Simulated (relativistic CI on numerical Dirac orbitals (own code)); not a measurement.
# Crystal-field levels of Md⁴⁺, 5f11

Calculated by Dirac-Coulomb-Breit CI, orbitals from a KLI potential per configuration, a model potential for QED, valence Slater integrals scaled by 0.7, one configuration in a parametric crystal field (own radial code).

Field parameters in Wybourne normalisation; cubic f-shell fields have B⁴₄ = √(5/14) B⁴₀ and B⁶₄ = −√(7/2) B⁶₀. The field is a parameter set, without covalency.

S and J are read from ⟨S²⟩ = S(S + 1) and ⟨J²⟩ = J(J + 1) of each level; they are not fictitious spins.

Oh, B40 = -3380, B60 = -2150 cm⁻¹, the lowest 16 levels:

```csv
E (cm⁻¹),Degeneracy,Irrep,S,J
0.0,4,Γ8,1.40,7.48
852,2,Γ6,1.39,7.49
1151,4,Γ8,1.40,7.49
1662,4,Γ8,1.39,7.49
2153,2,Γ7,1.39,7.49
8593,4,Γ8,0.97,4.52
9345,4,Γ8,1.00,4.56
9439,2,Γ6,1.02,4.54
11107,2,Γ6,1.01,5.49
11142,4,Γ8,1.01,5.49
11627,2,Γ7,1.02,5.51
11687,4,Γ8,1.01,5.46
13940,4,Γ8,0.94,2.12
15493,2,Γ7,1.46,6.48
15866,4,Γ8,1.45,6.44
16264,2,Γ6,1.47,6.49
```

Oh, B40 = 4240, B60 = 1740 cm⁻¹, the lowest 10 levels:

```tsv
E (cm⁻¹)	Degeneracy	Irrep	S	J
0.0	2	Γ7	1.41	7.49
342	4	Γ8	1.40	7.49
667	4	Γ8	1.39	7.49
1178	2	Γ6	1.40	7.49
1661	4	Γ8	1.39	7.46
8620	4	Γ8	0.99	4.58
8680	2	Γ6	0.97	4.51
9093	4	Γ8	1.01	4.52
10672	4	Γ8	1.03	5.42
10851	2	Γ7	1.01	5.51
```

Principal g values of the ground doublet: 6.74, 6.74, 6.74.

C2v, B20 = -780, B22 = -980, B40 = 1010, B42 = 1330, B44 = -710, B60 = -2150, B62 = -1210, B64 = 210, B66 = 330 cm⁻¹, the lowest 16 levels:

```csv
E (cm⁻¹),Degeneracy,S,J
0.0,2,1.40,7.50
55.2,2,1.40,7.50
153,2,1.40,7.50
184,2,1.40,7.50
511,2,1.39,7.50
588,2,1.40,7.50
672,2,1.39,7.49
1118,2,1.40,7.50
8133,2,0.99,4.52
8247,2,0.98,4.51
8471,2,0.99,4.54
8576,2,0.99,4.52
8677,2,1.00,4.52
10539,2,1.01,5.50
10619,2,1.01,5.49
10697,2,1.01,5.47
```

Principal g values of the ground doublet: 4.24, 5.22, 8.40.

D3h, B20 = 3370, B40 = 290, B60 = 300, B66 = 390 cm⁻¹, the lowest 10 levels:

```tsv
E (cm⁻¹)	Degeneracy	S	J
0.0	2	1.39	7.49
45.5	2	1.39	7.49
114	2	1.40	7.49
297	2	1.40	7.49
393	2	1.40	7.50
513	2	1.40	7.50
689	2	1.40	7.50
1033	2	1.40	7.50
7850	2	1.00	4.55
8105	2	0.99	4.55
```

Principal g values of the ground doublet: 1.08, 9.39, 9.39.

Oh, B40 = -1270, B60 = 1160 cm⁻¹, the lowest 16 levels:

```tsv
E (cm⁻¹)	Degeneracy	Irrep	S	J
0.0	2	Γ7	1.40	7.50
221	4	Γ8	1.40	7.50
324	2	Γ6	1.40	7.50
754	4	Γ8	1.40	7.50
993	4	Γ8	1.39	7.50
8264	2	Γ6	0.98	4.51
8509	4	Γ8	0.98	4.51
8764	4	Γ8	1.00	4.52
10711	2	Γ6	1.01	5.50
10761	4	Γ8	1.01	5.50
10884	2	Γ7	1.01	5.50
11017	4	Γ8	1.01	5.48
13417	4	Γ8	0.91	1.72
15228	2	Γ7	1.47	6.49
15324	4	Γ8	1.46	6.48
15575	2	Γ6	1.47	6.49
```

Principal g values of the ground doublet: 6.73, 6.73, 6.73.

The next free-ion level lies 8051 cm⁻¹ above the lowest; the field splits the ground level into components whose J stays near 15/2 as long as their spread is small against that gap.

Levels of this model without a field, named by their leading LS term (the scale mimics covalency, so terms lie below those of the real free ion): ⁴I°15/2 0, ²G°9/2 8051, ²H°11/2 10327, ²P°3/2 12895, ⁴I°13/2 14897, ²D°5/2 20556, ²H°9/2 21862, ⁴F°7/2 23970 cm⁻¹.
